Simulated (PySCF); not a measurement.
C3H9FSi, SMILES CC[Si@H](C)F.

Coordinates come from a B3LYP-D3(BJ)/def2-SVP optimisation. The structure was generated by enumeration; whether it is a known compound was not checked. Other conformers were not sampled.

Two levels are set side by side: PBE/def2-TZVP (PySCF) and ωB97X/def2-TZVP (PySCF). Same geometry, gas phase. Differences are taken from unrounded values.

```tsv
quantity	PBE
orbital gap (eV)	6.91
highest occupied level (eV)	-7.02
lowest empty level (eV)	-0.12
dipole moment (D)	1.90
mean polarisability (bohr³)	63.4
```

These are the PBE values. What does ωB97X give? (Estimate from the structure and the level; the computed values follow.)


| quantity | ωB97X | PBE minus ωB97X |
|---|---|---|
| orbital gap (eV) | 13.52 | -6.61 |
| highest occupied level (eV) | -10.77 | 3.74 |
| lowest empty level (eV) | 2.75 | -2.87 |
| dipole moment (D) | 1.97 | -0.07 |
| mean polarisability (bohr³) | 60.5 | 2.9 |

Without exact exchange PBE keeps part of each electron's self-repulsion, which lifts occupied levels and narrows the gap. Loosely held outer electrons make PBE densities more polarisable. Differences between two approximate levels are no errors against the true value.

Rough cost on one machine, each run with all the roots and properties that it gave: ωB97X against PBE within a factor of 2.
